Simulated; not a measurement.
C3H4BFO2, SMILES `COB1OC=C1F`. Total charge 0; spin multiplicity 1. All single points use the PBE0-D4/def2-TZVP geometry. It is one conformer, not always the lowest.

```xyz
11

C     1.866   -0.174   -0.920
O     0.877   -0.860   -0.161
B    -0.238   -0.253    0.214
O    -0.653    1.082   -0.033
C    -1.831    0.738    0.705
C    -1.563   -0.528    1.006
F    -2.232   -1.448    1.678
H     2.800   -0.186   -0.358
H     2.008   -0.708   -1.861
H     1.570    0.857   -1.123
H    -2.604    1.480    0.852
```

Q: What is the dipole moment at r2SCAN/def2-TZVPP? (Estimate.)

A: The calculation gave: 1.79 D, with components (1.21, 0.91, -0.95) D in this frame, pointing from negative to positive charge.

Q: And with PBE, B3LYP, ωB97M-V? (Estimate.)

A: Computed: PBE 1.77 D, B3LYP 1.80 D, ωB97M-V 1.75 D.

Q: Give the Mulliken charges with r2SCAN, ωB97M-V, PBE in def2-TZVPP. (An estimate is asked.)

A: The calculation gave: 
| atom | r2SCAN | ωB97M-V | PBE |
| --- | --- | --- | --- |
| C1 | 0.01 | -0.15 | -0.13 |
| O2 | -0.28 | -0.28 | -0.20 |
| B3 | 0.37 | 0.34 | 0.23 |
| O4 | -0.39 | -0.38 | -0.32 |
| C5 | 0.08 | 0.05 | 0.03 |
| C6 | 0.08 | 0.10 | 0.09 |
| F7 | -0.20 | -0.20 | -0.16 |
| H8 | 0.07 | 0.13 | 0.12 |
| H9 | 0.07 | 0.13 | 0.12 |
| H10 | 0.07 | 0.11 | 0.10 |
| H11 | 0.12 | 0.15 | 0.13 |

B3LYP here is the variant with VWN-RPA as its local correlation; programs differ in this.

Wall-clock times of runs on this molecule (11 atoms): PBE0-D4/def2-TZVPP single point, 1.9 s; B97M-V/def2-TZVPP single point, 4.4 s; wB97M-V/def2-TZVPP single point, 6.5 s; PBE0-D4/def2-TZVP relaxation, 39 s; PBE0-D4/def2-TZVP vibrational analysis, 1.9 min. They ran on 4 threads (processor not recorded). The program was a development build.
